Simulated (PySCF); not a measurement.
Geometry (Å), atoms numbered from 1 in this order:
```xyz
20

C    -0.192   -2.176   -0.762
C     0.196   -0.819   -0.272
N     1.360   -0.390   -0.403
Si    2.226    1.055   -0.083
C    -0.937   -0.022    0.382
C    -0.840   -0.099    1.899
O    -0.843    1.359    0.006
C    -1.041    1.618   -1.272
O    -1.326    0.826   -2.122
H     0.692   -2.732   -1.059
H    -0.738   -2.722    0.006
H    -0.846   -2.057   -1.626
H     2.430    1.627   -1.411
H     3.446    0.522    0.520
H     1.669    2.080    0.809
H    -1.900   -0.409    0.028
H     0.134    0.261    2.220
H    -0.966   -1.128    2.225
H    -1.611    0.518    2.353
H    -0.919    2.701   -1.441
```

PySCF 2.14.0 with density-fitted response routines calculation with structure optimised with GFN2-xTB and shieldings: GIAO PBE0/pcSseg-1; gas phase, one conformer, non-relativistic Hamiltonian, fast rotation and ring inversion assumed for equivalent nuclei.

Scale: 13C (186.93 ppm), 1H (31.72 ppm), 29Si (349.16 ppm) against TMS; 15N (267.73 ppm) vs NH3; H2O for 17O (336.08 ppm) (reference shieldings calculated alike).

```tsv
atoms	nucleus	count	Hirshfeld charge	δ (ppm)
O9	17O	1	-0.24	453.8
H17/H18/H19	1H	3	0.05	?
Si4	29Si	1	0.32	-69.5
C1	13C	1	-0.12	31.5
C6	13C	1	-0.12	19.0
C8	13C	1	0.18	165.4
C5	13C	1	0.05	76.5
N3	15N	1	-0.24	334.9
H13/H14/H15	1H	3	-0.08	?
C2	13C	1	0.11	?
H20	1H	1	0.06	8.08
O7	17O	1	-0.08	246.3
H10/H11/H12	1H	3	0.05	?
H16	1H	1	0.04	5.01
```

Q: Estimate the values marked ?.

A: 
- C2: 187.4 ppm, C=N carbon
- H13/H14/H15: 5.10 ppm, hydrogen on a silicon bonded to N
- H10/H11/H12: 2.33 ppm, hydrogen on a methyl carbon
- H17/H18/H19: 1.41 ppm, hydrogen on a methyl carbon

Shifts are as computed. Against solution values, carbons near 30 ppm lie about +3 ppm off and those near 130 ppm about +5 ppm. Of 1211 compounds with measured shifts, 218 miss one by over three times the rms of a fit or turn the order of signals round; such compounds aren't used in these exercises. Unscaled 17O shifts of doubly bonded oxygen tend to come out too high, by tens of ppm or more. Experimental scales use liquid or dissolved standards, which lie at an offset from isolated NH3 (liquid NH3: subtract about 20 ppm) and H2O (liquid H2O: subtract about 36 ppm). Unscaled 15N shifts of sp2 nitrogen come out 20 to 40 ppm too high even then.

The PBE0/pcSseg-1 NMR shielding run behind this (20 atoms in its input) took 37 s of wall time on one thread of Arm Neoverse V2, with a peak memory of 1 GiB. The host was shared, so the time is rough.
